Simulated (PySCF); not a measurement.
**Worked example: chemical shift, span and skew from a shielding tensor**

B(F)(Cl)2(OH2) (BCl2FH2O), SMILES FB(Cl)Cl.O (of its parts, which are bonded in the computed structure), neutral, multiplicity 1. Atoms are numbered in the order given.

```xyz
7

B      0.1806     0.1976    -0.1149
F      0.9683     0.9699    -0.8984
Cl     1.0413    -0.7927     1.1079
Cl    -1.1839    -0.6301    -1.0066
O     -0.6666     1.3643     0.7533
H     -1.5718     1.3303     0.3990
H     -0.2875     2.2250     0.5127
```
Charge 0, spin multiplicity 1.

Geometry: PBE0-D3(BJ)/def2-SVP.

GIAO shieldings from KT2/pcSseg-1 (PySCF), non-relativistic, no solvent. The symmetric part of the tensor of F2 has the principal values 204.0, 250.5, 318.8 ppm. The same nucleus in CFCl3 has σ = 127.1 ppm at this level (PySCF, at its B3LYP-D3(BJ)/def2-TZVP geometry). Without spin–orbit terms, shifts of atoms bonded to Cl or Br come out too high.

Question: Work out the isotropic shielding, the ¹⁹F shift against CFCl3, the span and the skew.

Answer: 
σ(iso) = (σ11 + σ22 + σ33)/3 = 257.8 ppm. δ = σ(ref) − σ(iso) = 127.1 − (257.8) = -130.7 ppm.
Span Ω = σ33 − σ11 = 114.8 ppm. Skew κ = 3(σ(iso) − σ22)/Ω = 0.19. Tumbling in solution averages the tensor to δ; in a static solid the shielding alone would spread this spin-1/2 line over Ω.
